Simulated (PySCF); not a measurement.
Two-dimensional NMR puzzle

Compound of formula C$_{8}$H$_{13}$ClO. Correlations simulated from computed shifts and the bond graph:

HSQC (one-bond C–H):
| δH | δC |
| --- | --- |
| 3.24 | 43.9 |
| 2.41 | 31.9 |
| 2.04 | 31.9 |
| 1.51 | 37.4 |
| 1.18 | 40.8 |
| 0.84 | 20.9 |

COSY cross peaks (H two or three bonds apart, from the bond graph; peaks can be absent where the dihedral angle is near 90°):
| δH | δH |
| --- | --- |
| 3.24 | 2.41 |
| 3.24 | 2.04 |
| 2.41 | 2.04 |
| 2.41 | 1.51 |
| 2.04 | 1.51 |
| 1.51 | 1.18 |
| 1.18 | 0.84 |

HMBC (two and three bonds, from the bond graph):
| δH | δC |
| --- | --- |
| 3.24 | 186.6, 37.4, 31.9 |
| 2.41 | 186.6, 43.9, 40.8, 37.4, 31.9 |
| 2.04 | 186.6, 43.9, 40.8, 37.4, 31.9 |
| 1.51 | 43.9, 40.8, 31.9, 20.9 |
| 1.18 | 37.4, 31.9, 20.9 |
| 0.84 | 40.8, 37.4, 20.9 |

Carbons without hydrogens: δ 186.6.

- GIAO PBE0/pcSseg-1 shieldings
- geometry from GFN2-xTB
- run in PySCF
- single conformer, relativity neglected, averaged over atoms made equivalent by symmetry, fast rotation or ring inversion, in vacuum

Scale: ¹H and ¹³C against TMS (reference shieldings calculated alike).

Exchangeable hydrogens are left out of these lists.

Problem. Assemble the structure.

Solution. `CC(C)[C@H]1C[C@@H](C(=O)Cl)C1`.

Structure with atom numbers: `[CH3:1][CH:2]([CH3:3])[C@H:4]1[CH2:5][C@@H:6]([C:7](=[O:8])[Cl:9])[CH2:10]1` (H(Xn): hydrogen on atom n). Ha(C5), Ha(C10) are cis to C2 on the ring; Hb(C5), Hb(C10) are trans to C2 on the ring.

- δC 186.6 is C7, a carbonyl carbon.
- δC 43.9 is C6, an sp3 CH α to a carbonyl (δH 3.24).
- δC 40.8 is C2, an sp3 CH (δH 1.18).
- δC 37.4 is C4, an sp3 CH in a ring (δH 1.51).
- δC 31.9 is C5/C10, an sp3 CH2 in a ring (δH 2.41, 2.04).
- δC 20.9 is C1/C3, a methyl carbon (δH 0.84).
- HMBC from δH 3.24 reaches the proton-free carbon C7.
- HMBC from δH 2.41 reaches the proton-free carbon C7.
- HMBC from δH 2.04 reaches the proton-free carbon C7.
- COSY links 3.24–2.41, 3.24–2.04, 2.41–2.04, 2.41–1.51, 2.04–1.51, 1.51–1.18.

The data come from this structure; uniqueness wasn't tested.

Carbons that carry Cl, above all several Cl atoms, come out too deshielded, partly because spin–orbit coupling is missing. Shifts are as computed. Against solution values, carbons near 30 ppm lie about +3 ppm off and those near 130 ppm about +5 ppm; carbons on Cl a further +6 ppm. Of 1211 compounds with measured shifts, 218 miss one by over three times the rms of a fit or turn the order of signals round; such compounds aren't used in these exercises.

Time and hardware: the PBE0/pcSseg-1 NMR shielding run behind this (23 atoms in its input) needed 3.2 min on one thread (processor not recorded).
